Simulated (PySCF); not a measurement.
Species: C₃H₅O₅S (doublet state).
Numbering: `[CH3:1][O:2][C:3]1[CH2:4][O:5][S:6](=[O:7])(=[O:8])[O:9]1` (hydrogens: H10, H11, H12 on C1; H13, H14 on C4)

Structure used (GFN2-xTB), in Å, numbered top down from 1:
```xyz
14
C3H5O5S angstrom
C      2.0049    0.7413   -0.3200
O      1.3644   -0.1899    0.5339
C      0.2778   -0.8447    0.0514
C     -0.8191   -1.1292    1.0705
O     -2.0158   -0.6695    0.4829
S     -1.6395    0.3818   -0.6670
O     -1.2511    1.6190   -0.0862
O     -2.6136    0.3621   -1.6867
O     -0.2823   -0.4068   -1.1143
H      2.8740    1.0910    0.2328
H      2.3165    0.2649   -1.2531
H      1.3302    1.5715   -0.5459
H     -0.6066   -0.5944    2.0034
H     -0.9404   -2.1976    1.2762
```

The hyperfine couplings belong to this conformer and change with its torsions.

Computed, not measured: UKS B3LYP, pcH-1 on C H O S, non-relativistic, mean-field spin-orbit, GIAO (PySCF). Geometry: GFN2-xTB, one conformer, isolated molecule. A GFN2-xTB geometry isn't a minimum of the functional, and hyperfine couplings can be far from their values at a DFT geometry. Stability of the SCF solution: not tested.

(1) Match the computed a_iso(13C) values +347.0, +28.6, -4.9 MHz with the sites C1; C3; C4.

(2) The isotropic 1H couplings, averaged over equivalent nuclei, are +38.6, +10.4 MHz. Assign them to H10/H11/H12; H13/H14.

Answers

(1) 
| site | a_iso (MHz) | ρ(0) (bohr⁻³) | position | distance from C3 (Å) | spin population | largest \|T\| (MHz) |
| --- | --- | --- | --- | --- | --- | --- |
| C1 | -4.9 | -0.0044 | 2 bonds from C3 | 2.37 | -0.01 | 3.2 |
| C3 | +347.0 | +0.3088 | largest spin population | 0.00 | +0.77 | 137.5 |
| C4 | +28.6 | +0.0254 | 1 bond from C3 | 1.52 | -0.04 | 5.2 |

(2) 
```
       site  a_iso (MHz)  ρ(0) (bohr⁻³)            position  distance from C3 (Å)  bound to  spin population there  largest |T| (MHz)
H10/H11/H12        +10.4        +0.0023  γ, 3 bonds from C3                  2.87        C1                  -0.01                6.1
    H13/H14        +38.6        +0.0086  β, 2 bonds from C3                  2.18        C4                  -0.04                9.3
```

ρ(0) is the spin density at the nucleus and T the dipolar tensor; a_iso includes a spin–orbit part; entries for several nuclei are means. Largest spin populations (Mulliken): C3 (+0.77) and O2 (+0.14). C3 is the only atom above +0.15. The angles at C3 add up to 343.5°, so it is pyramidal.

Class means assume fast exchange of nuclei equivalent by connectivity; if that motion is slow, each nucleus keeps its own coupling. The three 1H nuclei of mean +10.4 MHz run from -1.6 to 19.1 MHz in the frozen geometry. The 1H value of +38.6 MHz is a mean of couplings from 27.6 to 49.6 MHz in this one geometry, not an average over conformers.

Time and hardware: the PySCF run behind this (14 atoms in its input) needed 2.4 min on one thread of Arm Neoverse V1, with a peak memory of 0.99 GiB. The host was shared with other jobs, which can slow a run.
